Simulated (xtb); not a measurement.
(E)-1,1-difluorobut-2-ene (C4H6F2), SMILES C/C=C/C(F)F. All values are semi-empirical tight-binding results from xtb (GFN2-xTB unless named), good for trends rather than for accurate numbers. Coordinates come from a GFN2-xTB optimisation. The values are those of a single conformer.

Task: Estimate the properties. (The exact figures need the calculation; the answer reports its results.)

Result: 
The orbital gap comes out as 5.25 eV, the dipole moment is 3.34 D and the zero-point energy is 56.7 kcal/mol. The G − E(el) at 298.15 K (modified RRHO) is 37.2 kcal/mol. The static polarisability (D4 model) is 52.8 bohr³, the solvation energy, GFN2-xTB/ALPB(water) is -3.0 kcal/mol and the solvation energy, GFN2-xTB/ALPB(chcl3) comes out as -5.1 kcal/mol.

Task: Give the IR lines (harmonic; lines under 4 % of the strongest left out, lines within 3 cm⁻¹ merged). (The exact figures need the calculation; the answer reports its results.)

Result: ν (cm⁻¹): 498 (w), 641 (w), 762 (w), 908 (m), 987 (w), 994 (m), 1006 (vs), 1122 (s), 1264 (m), 1277 (m), 1398 (w), 1468 (w), 1475 (w), 1732 (m), 2848 (m), 3009 (w), 3023 (w), 3049 (w), 3071 (w), 3089 (m) (against the strongest line: vs over 80 %, s over 45 %, m over 15 %, w over 4 %, vw less)
